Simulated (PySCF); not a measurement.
A mixed set of molecules.

All values: wB97X-D/def2-SVPD (PySCF) at GFN2-xTB geometries, gas phase, one conformer each. Core orbitals are frozen in the response; Δα² is half the sum of the squared differences of the principal polarisabilities.

Task: Rank by mean static polarisability, lowest first.
A. `COC1=PC=C(C)O1`
B. `CC/C=C(/F)C(=O)Cl`
C. `N[Si@H]([SiH3])[Si@@H](N)[SiH3]`
D. `OC1=CC=C(F)C=C1`

Result: D (10.64 Å³), B (12.12 Å³), A (13.37 Å³), C (19.95 Å³).

Task: Rank by dipole moment, highest first.
A. `[NH2:1][Si@H:2]([SiH3:3])[Si@@H:4]([NH2:5])[SiH3:6]` with H–N1–Si2–Si3 -49° and 174°, N1–Si2–Si4–N5 -174°, Si2–Si4–N5–H 175° and -47°
B. `[OH:1][c:2]1[cH:3][cH:4][c:5]([F:6])[cH:7][cH:8]1` with H–O1–C2–C3 0° (4-fluorophenol)
C. `[CH3:1][O:2][c:3]1[o:4][c:5]([CH3:6])[cH:7][p:8]1` with C1–O2–C3–O4 180°
D. `[CH3:1][CH2:2]/[CH:3]=[C:4](/[F:5])[C:6](=[O:7])[Cl:8]` with C1–C2–C3–C4 -134°, C3–C4–C6–O7 -6°

Result: D (3.27 D), B (2.07 D), C (0.42 D), A (0.13 D).

All values together:

| SMILES | formula | μ (D) | HOMO (eV) | LUMO (eV) | α (Å³) | Δα (Å³) | electrons | α per electron (Å³) |
| --- | --- | --- | --- | --- | --- | --- | --- | --- |
| N[Si@H]([SiH3])[Si@@H](N)[SiH3] | H12N2Si4 | 0.13 | -9.10 | 0.44 | 19.95 | 8.25 | 82 | 0.243 |
| COc1oc(C)cp1 | C5H7O2P | 0.42 | -7.71 | 1.46 | 13.37 | 6.80 | 68 | 0.197 |
| CC/C=C(/F)C(=O)Cl | C5H6ClFO | 3.27 | -9.97 | -0.70 | 12.12 | 7.90 | 70 | 0.173 |
| Oc1ccc(F)cc1 | C6H5FO | 2.07 | -8.37 | 1.10 | 10.64 | 6.25 | 58 | 0.183 |

Conformers: `[NH2:1][Si@H:2]([SiH3:3])[Si@@H:4]([NH2:5])[SiH3:6]` with H–N1–Si2–Si3 -49° and 174°, N1–Si2–Si4–N5 -174°, Si2–Si4–N5–H 175° and -47°; `[CH3:1][O:2][c:3]1[o:4][c:5]([CH3:6])[cH:7][p:8]1` with C1–O2–C3–O4 180°; `[CH3:1][CH2:2]/[CH:3]=[C:4](/[F:5])[C:6](=[O:7])[Cl:8]` with C1–C2–C3–C4 -134°, C3–C4–C6–O7 -6°; `[OH:1][c:2]1[cH:3][cH:4][c:5]([F:6])[cH:7][cH:8]1` with H–O1–C2–C3 0°.

Run times: 4 timed runs behind this (TDDFT wB97X-D/def2-SVPD; inputs of 13 to 18 atoms) took 28 s to 1.8 min of wall time each, on one thread of Arm Neoverse V2 (where recorded). Some hosts were shared with other jobs, which can slow a run.
